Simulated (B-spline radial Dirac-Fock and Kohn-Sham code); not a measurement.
Electron momentum distribution of Cm⁶⁶⁺: Compton profiles

System: curium as Cm⁶⁶⁺ in the configuration [Ar] 3d10 4s2.

The run's input, task.json:

```json
{"items": [{
  "Z": 96,
  "q": 66,
  "cfg": [[1, 0, 2], [2, 0, 2], [2, 1, 6], [3, 0, 2], [3, 1, 6], [3, 2, 10], [4, 0, 2]],
  "A": 247,
  "rrms": 5.8153,
  "do": ["scatter"],
  "s": [0.0, 0.05, 0.1, 0.15, 0.2, 0.25, 0.3, 0.35, 0.4, 0.45, 0.5, 0.6, 0.7, 0.8, 0.9, 1.0, 1.1, 1.2, 1.4, 1.6, 1.8, 2.0, 2.5, 3.0, 3.5, 4.0, 5.0, 6.0],
  "pz": [0, 0.1, 0.2, 0.3, 0.4, 0.5, 0.6, 0.8, 1.0, 1.2, 1.4, 1.6, 1.8, 2.0, 2.5, 3.0, 4.0, 5.0, 7.0, 10.0, 15.0, 20.0, 30.0, 40.0, 60.0, 100.0],
  "hv_scatter": [1000, 5000, 8047.8, 17479.3, 20000, 100000, 500000, 1000000]
}]}
```

Launch: `python xray_run.py task.json out`

Calculated with a radial B-spline solver, using the impulse approximation on Dirac-Fock densities. pz is in atomic units of momentum; subshell profiles are per electron, for a selection of subshells; open shells are spread over both j values by their weights.

```tsv
pz	J total	J 2s1/2	J 3p1/2	J 4s1/2
0	0.8553	0.0249	0.0310	0.0886
0.5	0.8528	0.0249	0.0310	0.0876
0.6	0.8518	0.0249	0.0310	0.0871
0.8	0.8490	0.0249	0.0310	0.0860
1	0.8456	0.0248	0.0310	0.0846
1.2	0.8414	0.0248	0.0310	0.0828
1.4	0.8366	0.0248	0.0310	0.0808
1.6	0.8311	0.0247	0.0309	0.0786
1.8	0.8251	0.0247	0.0309	0.0761
2	0.8186	0.0246	0.0309	0.0735
2.5	0.8004	0.0245	0.0309	0.0662
3	0.7802	0.0243	0.0309	0.0583
4	0.7376	0.0239	0.0306	0.0427
5	0.6967	0.0233	0.0302	0.0295
7	0.6293	0.0219	0.0286	0.0152
10	0.5465	0.0192	0.0240	0.0125
15	0.3882	0.0141	0.0133	0.00671
20	0.2562	0.00925	0.00545	0.00188
30	0.1189	0.00314	0.00127	0.00126
40	0.06027	0.00104	0.00116	0.000442
60	0.02064	0.000591	0.000609	4.91e-05
100	0.005196	0.000366	9.53e-05	3.34e-05
```

J(0) = 0.8553. The 4s1/2 subshell gives the largest part, 21 %.

Mean momentum ⟨p⟩ by subshell (a.u.): 1s1/2 121, 2s1/2 43.1, 2p1/2 55.7, 2p3/2 43.6, 3s1/2 21.8, 3p1/2 25.7, 3p3/2 22.3, 3d3/2 26.6, 3d5/2 25.5, 4s1/2 13.7.
